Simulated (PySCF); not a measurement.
**Orbital picture of FrF**

PBE at R = 2.400 Å; basis Fr cc-pVTZ-X2C, F cc-pVTZ-DK; spin-free X2C with a Gaussian nucleus; PySCF 2.14. State: singlet, closed shell. Only the outer orbitals are listed, counted within each symmetry.

```json
{"orbital": "15σ", "occ.": "2", "ε (eV)": "-27.48", "on Fr (%)": "98", "main shells (%)": "98 Fr s"}
{"orbital": "16σ", "occ.": "2", "ε (eV)": "-23.62", "on Fr (%)": "5", "main shells (%)": "95 F s"}
{"orbital": "9π", "occ.": "2", "ε (eV)": "-11.65", "on Fr (%)": "100", "main shells (%)": "100 Fr p"}
{"orbital": "9π", "occ.": "2", "ε (eV)": "-11.65", "on Fr (%)": "100", "main shells (%)": "100 Fr p"}
{"orbital": "17σ", "occ.": "2", "ε (eV)": "-11.35", "on Fr (%)": "93", "main shells (%)": "92 Fr p"}
{"orbital": "10π", "occ.": "2", "ε (eV)": "-5.12", "on Fr (%)": "7", "main shells (%)": "93 F p"}
{"orbital": "10π", "occ.": "2", "ε (eV)": "-5.12", "on Fr (%)": "7", "main shells (%)": "93 F p"}
{"orbital": "18σ", "occ.": "2", "ε (eV)": "-4.89", "on Fr (%)": "15", "main shells (%)": "85 F p"}
{"orbital": "19σ", "occ.": "0", "ε (eV)": "-1.44", "on Fr (%)": "100", "main shells (%)": "90 Fr s"}
{"orbital": "11π", "occ.": "0", "ε (eV)": "-0.14", "on Fr (%)": "100", "main shells (%)": "86 Fr p, 14 Fr d"}
{"orbital": "11π", "occ.": "0", "ε (eV)": "-0.14", "on Fr (%)": "100", "main shells (%)": "86 Fr p, 14 Fr d"}
```

Task: Which are the highest filled and the lowest empty level, where do they sit, and how wide is the gap?

Result: Highest filled 18σ at -4.89 eV (in %: 85 F p); lowest empty 19σ at -1.44 eV (in %: 90 Fr s); the gap at PBE is 3.45 eV.

- bond order (Mayer): 0.85
- ⟨S²⟩: 0.000
- charge on Fr (Mulliken, basis-dependent): 0.52
- charge on Fr (Löwdin, basis-dependent): 0.55
- dipole moment (positive dipole means Fr(−)F(+)): -7.04 D
- polarisability along the bond: 49.7 bohr³
- polarisability across the bond: 30.9 bohr³

Spin–orbit coupling is left out, which matters for elements this heavy, above all for dissociation energies.
